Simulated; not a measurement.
System: CH₇BO, charge 0, singlet. CH7BO (SMILES CB.O).
B3LYP-D3(BJ)/def2-TZVP minimum from the program:
```
B
H 1 1.2028
H 1 1.2078 2 114.72
C 1 1.5874 2 117.67 3 143.43
H 4 1.0937 1 113.39 2 46.21
H 4 1.0955 5 106.68 1 119.44
H 4 1.0966 5 108.00 6 113.34
O 1 1.7835 2 98.81 3 -106.10
H 8 0.9662 1 107.68 2 59.86
H 8 0.9668 9 107.14 1 -116.54
```
Charge 0, spin multiplicity 1.

Atomisation energy term by term, kcal/mol (programs: the program). Radicals and triplets start from unrestricted determinants; spin-orbit coupling is neglected. Cores are frozen in correlated methods. Rows without X2C or -DK are non-relativistic. CBS(X,Y): correlation extrapolated as X^-3, Hartree-Fock from the larger set. A bracket is a step between two methods taken in the basis named. '+ core + X2C': CCSD(T) terms for core correlation (cc-pwCVTZ) and scalar relativity (cc-pVTZ-DK). For partners of very few electrons the exact lower level stands in for a higher one.

```
term                               basis  kcal/mol
------------------  --------------------  --------
Hartree-Fock                     cc-pVQZ    624.96
CCSD correlation    CBS(cc-pVTZ,cc-pVQZ)    195.76
(T)                 CBS(cc-pVTZ,cc-pVQZ)      9.62
CCSDT(Q) - CCSD(T)               cc-pVDZ      0.48
core correlation               cc-pwCVTZ      2.77
scalar relativity        X2C, cc-pVTZ-DK     -0.56
sum: De                                      833.0
```
